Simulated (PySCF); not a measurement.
All of these have the formula C4H6SSi. Method used: TDDFT CAM-B3LYP/def2-SVPD, vertical, gas phase, core orbitals frozen in the response (PySCF 2.14.0, density-fitted response routines). Geometries: GFN2-xTB; one conformer of each isolated species. Triplets are in the Tamm–Dancoff approximation.

A. `C#C[C@H]1CS[SiH2]1`
B. `[SiH3]C#C[C@@H]1CS1`
C. `S[SiH]1C=CC=C1`
D. `C#C[C@H]1[SiH2]CS1`

Lowest singlet levels (six at most, fewer where fewer were computed) with oscillator strengths:

1. 5.18 eV (f 0.001); 5.30 eV (f 0.008); 6.08 eV (f 0.007); 6.13 eV (f 0.008); 6.36 eV (f 0.013); 6.58 eV (f 0.000); T1 4.79 eV
2. 4.47 eV (f 0.000); 5.60 eV (f 0.025); 5.65 eV (f 0.008); 6.01 eV (f 0.000); 6.21 eV (f 0.009); 6.45 eV (f 0.007); T1 4.03 eV
3. 4.07 eV (f 0.023); 4.83 eV (f 0.021); 6.08 eV (f 0.035); 6.13 eV (f 0.018); 6.20 eV (f 0.002); 6.57 eV (f 0.001); T1 2.51 eV
4. 4.49 eV (f 0.006); 5.61 eV (f 0.018); 5.87 eV (f 0.060); 5.89 eV (f 0.033); 6.07 eV (f 0.009); 6.44 eV (f 0.029); T1 4.00 eV

Problem. Which spectrum belongs to which structure?

Solution. 1 = A, 2 = D, 3 = C, 4 = B.
- A: S1 at 5.18 eV, HOMO→LUMO (53%), HOMO→LUMO+1 (37%); Löwdin shares by element: HOMO sulfur 69%, carbon 11% or more, silicon 9%; LUMO silicon 34%, sulfur 24%, hydrogen 19% or more (atoms not listed hold the other 23%); HOMO -8.19 and LUMO 0.33 eV.
- B: S1 at 4.49 eV, HOMO→LUMO (86%); Löwdin shares by element: HOMO sulfur 71%, carbon 20% or more; LUMO carbon 40% or more, sulfur 40% (atoms not listed hold the other 19%); HOMO -8.17 and LUMO 0.19 eV.
- C: S1 at 4.07 eV, HOMO→LUMO (98%); Löwdin shares by element: HOMO carbon 77% (atoms not listed hold the other 23%); LUMO carbon 70% (atoms not listed hold the other 30%); HOMO -8.07 and LUMO -0.79 eV; point group Cs.
- D: S1 at 4.47 eV, HOMO→LUMO (86%); Löwdin shares by element: HOMO sulfur 68%, carbon 21% or more; LUMO sulfur 31%, silicon 22%, carbon 22% or more (atoms not listed hold the other 25%); HOMO -7.92 and LUMO 0.16 eV.
B and D have S1 within 0.03 eV of each other; their strongest listed levels stand at 5.87 eV (f 0.060) and 5.60 eV (f 0.025).

Run times: 4 timed runs behind this (TDDFT CAM-B3LYP/def2-SVPD; inputs of 12 atoms) took 48 to 58 s of wall time each, on one thread of Arm Neoverse N1. The hosts were shared with other jobs, which can slow a run.
